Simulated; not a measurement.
Task: The roentgenium ion Rg12+ is in [Hg] 5f14 6p5. Calculated with a radial shooting solver on a logarithmic mesh with Libxc functionals: scalar-relativistic Kohn-Sham, BLYP, spin-polarised, spherical densities, finite nucleus; Fermi nuclear charge, rms radius of each element as measured or else 0.836 A^(1/3) + 0.57 fm. Open shells are filled with parallel spins first. One electron is removed from 6s, 6p, 5d, 5f in turn, with full relaxation. Which removal costs least, and what does each cost?

Result: 6p 245.88 eV; 5f 267.71 eV; 6s 324.12 eV; 5d 463.63 eV. The 6p electron leaves first.

Run times: 5 timed runs behind this needed 0.27 s of wall time each, on one thread (processor not recorded).
